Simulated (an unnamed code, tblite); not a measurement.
Removing and adding an electron: trans-Co(H2O)2(acac)2 (C10H18CoO6). The state is a quartet with charge 0. Geometry: r2SCAN-D4/def2-SVP. The unnamed code, gas phase; energy differences of separate SCF runs; the oxidised species was run as a quintet alone; the reduced species was run as a triplet alone.

```xyz
35

Co    0.000    0.000    0.000
O    -0.986    1.559   -1.212
H    -1.204    0.939   -1.927
H    -0.142    1.943   -1.498
O     0.987   -1.559    1.213
H     0.142   -1.944    1.499
H     1.204   -0.939    1.928
O     1.704    0.670   -0.823
C     2.434    0.012   -1.631
C     3.842    0.523   -1.808
C     2.009   -1.118   -2.362
C     0.697   -1.636   -2.328
C     0.338   -2.804   -3.212
O    -0.246   -1.178   -1.606
H     4.415   -0.040   -2.557
H     3.811    1.587   -2.092
H     4.364    0.474   -0.839
H     2.729   -1.594   -3.031
H     1.164   -3.122   -3.864
H    -0.538   -2.542   -3.827
H     0.031   -3.651   -2.576
O    -1.705   -0.669    0.822
C    -2.435   -0.009    1.628
C    -3.846   -0.516    1.801
C    -2.010    1.119    2.361
C    -0.696    1.633    2.330
C    -0.335    2.798    3.219
O     0.247    1.175    1.609
H    -4.418    0.047    2.551
H    -4.365   -0.462    0.830
H    -3.819   -1.582    2.081
H    -2.729    1.595    3.030
H    -1.163    3.122    3.863
H    -0.013    3.642    2.587
H     0.532    2.526    3.842
```

The xTB rows come from tblite. LC-ωPBE has ω = 0.4 bohr⁻¹. Single mean-field runs in def2-TZVP are fitted with def2-universal-jkfit. The order of the spin states hangs on the level: the doublet lies 0.30 eV below the quartet at PBE-D4/def2-TZVP, but 0.04 eV above it at r2SCAN-D4/def2-TZVP.

```tsv
level	−HOMO (eV)	vertical IE (eV)	−LUMO (eV)	vertical EA (eV)	HOMO–LUMO gap (eV)	IE − EA (eV)	remarks
GFN1-xTB	–	13.04	–	7.54	–	5.50	–
PBE-D4/def2-TZVP	3.70	6.52	3.15	0.59	0.56	5.93	HOMO above zero (-1 triplet), spin-contaminated (⟨S²⟩ 2.13) (-1 triplet)
r2SCAN-D4/def2-TZVP	4.11	6.70	2.53	–	1.58	–	–
LC-ωPBE/def2-TZVP	8.65	7.83	-1.18	-0.31	9.83	8.14	spin-contaminated (⟨S²⟩ 2.21) (-1 triplet)
```

Task: Estimate the rows for GFN2-xTB, revPBE-D4/def2-TZVP, PBE0-D4/def2-TZVP, CAM-B3LYP-D4/def2-TZVP.

Result: 
| level | −HOMO (eV) | vertical IE (eV) | −LUMO (eV) | vertical EA (eV) | HOMO–LUMO gap (eV) | IE − EA (eV) | remarks |
| --- | --- | --- | --- | --- | --- | --- | --- |
| GFN2-xTB | – | 11.56 | – | 6.21 | – | 5.35 | – |
| revPBE-D4/def2-TZVP | 3.63 | 6.53 | 3.00 | 0.57 | 0.63 | 5.96 | HOMO above zero (-1 triplet), spin-contaminated (⟨S²⟩ 2.14) (-1 triplet) |
| PBE0-D4/def2-TZVP | 6.09 | 7.29 | 0.98 | – | 5.11 | – | – |
| CAM-B3LYP-D4/def2-TZVP | 7.48 | 7.66 | -0.11 | – | 7.59 | – | – |

Run but left out: r2SCAN-D4/def2-TZVP, PBE0-D4/def2-TZVP, CAM-B3LYP-D4/def2-TZVP (charge -1 triplet: ⟨S²⟩ 2.37 to 2.63, where a pure state has 2.00). At PBE0-D4/def2-TZVP the highest occupied level of the quartet has α spin (-5.99 eV), and emptying it gives a triplet, which wasn't run; the ionisation energy to the quintet shown is then probably not the lowest one.  A HOMO above zero means that the electron is unbound at that level or that self-interaction error raises the level; the energy of removing that electron tells which. HOMO and LUMO are the levels of the spin that leaves or enters (xTB has no such levels and no spin-polarisation term). Other spin states of the ions may lie lower, which would lower the ionisation energy or raise the affinity. Raw xTB energy differences between charge states are shifted by several eV; the methods need an empirical correction for them. Sets without diffuse functions give affinities that are too small. A negative affinity means that the extra electron isn't bound; its size then hangs on the basis.

Wall times with 35 atoms in the input: revPBE-D4/def2-TZVP single point in the unnamed code (3 runs), 6.5 to 11 s each on one NVIDIA H100 GPU, with 2 threads; PBE-D4/def2-TZVP single point in the unnamed code (3 runs), 6 to 9.5 s each on one NVIDIA H100 GPU, with 2 threads; PBE0-D4/def2-TZVP single point in the unnamed code (2 runs), 9.5 to 13 s each on one NVIDIA H100 GPU, with 2 threads; LC-wPBE/def2-TZVP single point in the unnamed code (3 runs), 11 to 18 s each on one NVIDIA H100 GPU, with 2 threads; CAM-B3LYP-D4/def2-TZVP single point in the unnamed code (2 runs), 12 to 17 s each on one NVIDIA H100 GPU, with 2 threads; r2SCAN-D4/def2-TZVP single point in the unnamed code (2 runs), 13 to 17 s each on one NVIDIA H100 GPU, with 2 threads. They ran on 2 threads of AMD EPYC 7R13, plus one NVIDIA H100 GPU. The times give a sense of scale, and aren't a controlled comparison. The hosts and some GPUs were shared, so the times are rough. The unnamed code was a development build.
